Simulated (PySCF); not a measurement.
PySCF job for In(H)2(Me)(HOMe) (C2H9InO), SMILES OC.[InH2][CH3] (of its parts, which are bonded in the computed structure), neutral, multiplicity 1, TDDFT-PBE/def2-SVPD. Geometry optimised at PBE0-D3(BJ)/def2-SVP. The structure was generated by enumeration; whether it is a known compound was not checked. The def2 effective core potentials stand for the cores of In; spin–orbit coupling is left out.

```python
import numpy as np
from pyscf import gto, scf, dft, tdscf

mol = gto.M(
    atom='''
    In    0.51030163   -0.01162498    0.44076854
    H     0.64655871   -1.75667840    0.39790281
    H     1.89582488    0.93286041   -0.05142948
    C    -1.12845795    0.89509684    1.53880109
    H    -1.25889392    1.94889851    1.25287623
    H    -0.92904142    0.85517660    2.62100901
    H    -2.07059081    0.35718768    1.35315901
    C    -1.37395577   -0.85146762   -2.18588377
    O    -0.45214972    0.13117639   -1.75394064
    H    -1.83456309   -0.56660953   -3.14539160
    H    -2.16360724   -0.90956574   -1.42540712
    H    -0.90606267   -1.84553372   -2.27807440
    H     0.24727590    0.24270161   -2.40828199
    ''',
    basis='def2-SVPD',
    ecp={'In': 'def2-svp'},
    charge=0,
    spin=0,
    max_memory=1600,
    verbose=4,
)
mf = dft.RKS(mol, xc='pbe').density_fit(auxbasis='def2-universal-jkfit')
mf.grids.level = 3
mf.conv_tol = 1e-9
mf.max_cycle = 100
mf.kernel()
mf.grids = dft.Grids(mol).set(level=1).build(with_non0tab=True)  # coarser grid for the response kernel
td = tdscf.TDDFT(mf)
td.singlet = True
td.nstates = 10
td.conv_tol = 1e-4
td.positive_eig_threshold = 1e-6
td.kernel(x0=td.get_init_guess(mf, 15))
td.analyze()
tt = tdscf.TDA(mf)
tt.singlet = False
tt.nstates = 4
tt.conv_tol = 1e-4
tt.positive_eig_threshold = 1e-6
tt.kernel(x0=tt.get_init_guess(mf, 9))
tt.analyze(verbose=3)
```

Program output:

```
PySCF version 2.14.0

[INPUT] verbose = 4
[INPUT] num. atoms = 13
[INPUT] num. electrons = 50
[INPUT] charge = 0
[INPUT] spin (= nelec alpha-beta = 2S) = 0
[INPUT] symmetry False subgroup None
[INPUT] Mole.unit = angstrom
[INPUT] Symbol           X                Y                Z      unit          X                Y                Z       unit  Magmom
[INPUT]  1 In     0.510301630000  -0.011624980000   0.440768540000 AA    0.964330321619  -0.021968028404   0.832931824924 Bohr   0.0
[INPUT]  2 H      0.646558710000  -1.756678400000   0.397902810000 AA    1.221818885352  -3.319641064939   0.751927335095 Bohr   0.0
[INPUT]  3 H      1.895824880000   0.932860410000  -0.051429480000 AA    3.582589803336   1.762850687349  -0.097187631929 Bohr   0.0
[INPUT]  4 C     -1.128457950000   0.895096840000   1.538801090000 AA   -2.132476468588   1.691487882564   2.907912620282 Bohr   0.0
[INPUT]  5 H     -1.258893920000   1.948898510000   1.252876230000 AA   -2.378964728680   3.682884428473   2.367592942678 Bohr   0.0
[INPUT]  6 H     -0.929041420000   0.855176600000   2.621009010000 AA   -1.755633842177   1.616049562137   4.952989198917 Bohr   0.0
[INPUT]  7 H     -2.070590810000   0.357187680000   1.353159010000 AA   -3.912849546941   0.674986890269   2.557099931888 Bohr   0.0
[INPUT]  8 C     -1.373955770000  -0.851467620000  -2.185883770000 AA   -2.596400112566  -1.609040605735  -4.130721665432 Bohr   0.0
[INPUT]  9 O     -0.452149720000   0.131176390000  -1.753940640000 AA   -0.854439138099   0.247887451109  -3.314467448344 Bohr   0.0
[INPUT] 10 H     -1.834563090000  -0.566609530000  -3.145391600000 AA   -3.466821798336  -1.070736831269  -5.943928678507 Bohr   0.0
[INPUT] 11 H     -2.163607240000  -0.909565740000  -1.425407120000 AA   -4.088625124726  -1.718830140887  -2.693629072805 Bohr   0.0
[INPUT] 12 H     -0.906062670000  -1.845533720000  -2.278074400000 AA   -1.712210297992  -3.487553284450  -4.304936707383 Bohr   0.0
[INPUT] 13 H      0.247275900000   0.242701610000  -2.408281990000 AA    0.467283728205   0.458639572891  -4.550993391823 Bohr   0.0

nuclear repulsion = 205.400976037943
number of shells = 73
number of NR pGTOs = 250
number of NR cGTOs = 167
basis = def2-SVPD
ecp = {'In': 'def2-svp'}


[settings echo left out]
init E= -325.014155800106
  HOMO = -0.590907168059886  LUMO = -0.541576020618937  gap/eV = 1.34237
cycle= 1 E= -345.189464446548  delta_E= -20.2  |g|= 2.44  |ddm|= 15.6
  HOMO = 0.0638219915447295  LUMO = 0.072928495930023  gap/eV = 0.24780
cycle= 2 E= -301.935543352417  delta_E= 43.3  |g|= 8.31  |ddm|=  101
  HOMO = -0.206320414581722  LUMO = -0.190306898919785  gap/eV = 0.43575
cycle= 3 E= -345.909452879032  delta_E=  -44  |g|= 1.48  |ddm|=  101
  HOMO = -0.265198866849861  LUMO = -0.116925243763706  gap/eV = 4.03473
cycle= 4 E= -346.306170602899  delta_E= -0.397  |g|= 1.23  |ddm|= 3.04
  HOMO = -0.203579986415228  LUMO = -0.0520917259001372  gap/eV = 4.12221
cycle= 5 E= -346.604498393054  delta_E= -0.298  |g|= 0.359  |ddm|= 1.29
  HOMO = -0.207977087538014  LUMO = -0.043959799970434  gap/eV = 4.46314
cycle= 6 E= -346.620591896014  delta_E= -0.0161  |g|= 0.212  |ddm|= 0.527
  HOMO = -0.21921306164428  LUMO = -0.0461907937165655  gap/eV = 4.70818
cycle= 7 E= -346.63080123198  delta_E= -0.0102  |g|= 0.0339  |ddm|= 0.228
  HOMO = -0.214969653406123  LUMO = -0.0462334621022116  gap/eV = 4.59155
cycle= 8 E= -346.631065798298  delta_E= -0.000265  |g|= 0.0141  |ddm|= 0.0619
  HOMO = -0.215984171986089  LUMO = -0.0460708512006534  gap/eV = 4.62358
cycle= 9 E= -346.631117502409  delta_E= -5.17e-05  |g|= 0.00411  |ddm|= 0.0212
  HOMO = -0.215676113216781  LUMO = -0.0461851146941719  gap/eV = 4.61208
cycle= 10 E= -346.631122311841  delta_E= -4.81e-06  |g|= 0.000744  |ddm|= 0.00597
  HOMO = -0.215732447440042  LUMO = -0.0462114688778676  gap/eV = 4.61290
cycle= 11 E= -346.631122504188  delta_E= -1.92e-07  |g|= 0.000126  |ddm|= 0.00141
  HOMO = -0.215731794779197  LUMO = -0.0462087253136581  gap/eV = 4.61296
cycle= 12 E= -346.631122509335  delta_E= -5.15e-09  |g|= 4.7e-05  |ddm|= 0.000286
  HOMO = -0.215736940400818  LUMO = -0.0462086838264959  gap/eV = 4.61310
cycle= 13 E= -346.631122510025  delta_E= -6.9e-10  |g|= 8.44e-06  |ddm|= 8.84e-05
  HOMO = -0.215735017604666  LUMO = -0.0462078231954344  gap/eV = 4.61307
Extra cycle  E= -346.631122510016  delta_E= 8.64e-12  |g|= 1.12e-05  |ddm|= 3.6e-05
converged SCF energy = -346.631122510016
tot grids = 45880
Overwritten attributes  positive_eig_threshold  of <class 'pyscf.tdscf.rks.CasidaTDDFT'>


******** <class 'pyscf.tdscf.rks.CasidaTDDFT'> for <class 'pyscf.df.df_jk.DFRKS'> ********
nstates = 10 singlet
deg_eia_thresh = 1.000e-03
wfnsym = None
conv_tol = 0.0001
eigh lindep = 1e-12
eigh level_shift = 0
eigh max_cycle = 100


Excitation energies (eV)
[4.66544408 4.93413091 5.61893852 5.85933686 6.07947026 6.31533819
 6.40774771 6.44447082 6.55614641 6.59747334]

** Singlet excitation energies and oscillator strengths **
Excited State   1:      4.66544 eV    265.75 nm  f=0.0059
      25 -> 26        0.70578
Excited State   2:      4.93413 eV    251.28 nm  f=0.0034
      24 -> 26        0.70552
Excited State   3:      5.61894 eV    220.65 nm  f=0.0048
      25 -> 27        0.68924
      25 -> 28        0.13713
Excited State   4:      5.85934 eV    211.60 nm  f=0.0130
      24 -> 27        0.69007
      24 -> 28        0.13301
Excited State   5:      6.07947 eV    203.94 nm  f=0.0041
      25 -> 28        0.46680
      25 -> 29        0.51161
      25 -> 30        0.12270
Excited State   6:      6.31534 eV    196.32 nm  f=0.1051
      24 -> 28        0.17742
      25 -> 28        0.28639
      25 -> 29       -0.39214
      25 -> 30        0.45670
Excited State   7:      6.40775 eV    193.49 nm  f=0.0066
      24 -> 29        0.69226
Excited State   8:      6.44447 eV    192.39 nm  f=0.0201
      23 -> 26       -0.12612
      24 -> 28        0.53994
      24 -> 30        0.33927
      25 -> 30       -0.22238
Excited State   9:      6.55615 eV    189.11 nm  f=0.2017
      24 -> 28        0.12049
      25 -> 28       -0.39022
      25 -> 29        0.26166
      25 -> 30        0.45772
      25 -> 37        0.11077
Excited State  10:      6.59747 eV    187.93 nm  f=0.0350
      23 -> 26       -0.68513
      24 -> 28       -0.11727

** Transition electric dipole moments (AU) **
state          X           Y           Z        Dip. S.      Osc.
  1         0.0459     -0.0463     -0.2171      0.0514      0.0059
  2        -0.0946     -0.0928      0.1038      0.0283      0.0034
  3         0.0896     -0.0272     -0.1614      0.0348      0.0048
  4         0.1473      0.2588      0.0416      0.0904      0.0130
  5         0.0808      0.1422      0.0274      0.0275      0.0041
  6        -0.4745      0.4724      0.4808      0.6795      0.1051
  7        -0.0269      0.0905      0.1818      0.0420      0.0066
  8         0.2726      0.2304     -0.0098      0.1275      0.0201
  9         0.8751     -0.5108     -0.4785      1.2556      0.2017
 10        -0.2842     -0.0258     -0.3677      0.2167      0.0350

WARN: ECP detected. Skipping calculation of transition velocity and magnetic dipole moments, which have not yet been implemented.

Overwritten attributes  positive_eig_threshold  of <class 'pyscf.tdscf.rks.TDA'>


******** <class 'pyscf.tdscf.rks.TDA'> for <class 'pyscf.df.df_jk.DFRKS'> ********
nstates = 4 triplet
deg_eia_thresh = 1.000e-03
wfnsym = None
conv_tol = 0.0001
eigh lindep = 1e-12
eigh level_shift = 0
eigh max_cycle = 100


Excitation energies (eV)
[4.51799178 4.7213225  5.39394516 5.61246272]

** Triplet excitation energies and oscillator strengths **
Excited State   1:      4.51799 eV    274.42 nm  f=0.0000
Excited State   2:      4.72132 eV    262.60 nm  f=0.0000
Excited State   3:      5.39395 eV    229.86 nm  f=0.0000
Excited State   4:      5.61246 eV    220.91 nm  f=0.0000
```

Self-consistency was reached.

Cost: about 70 core-seconds (a rough figure).
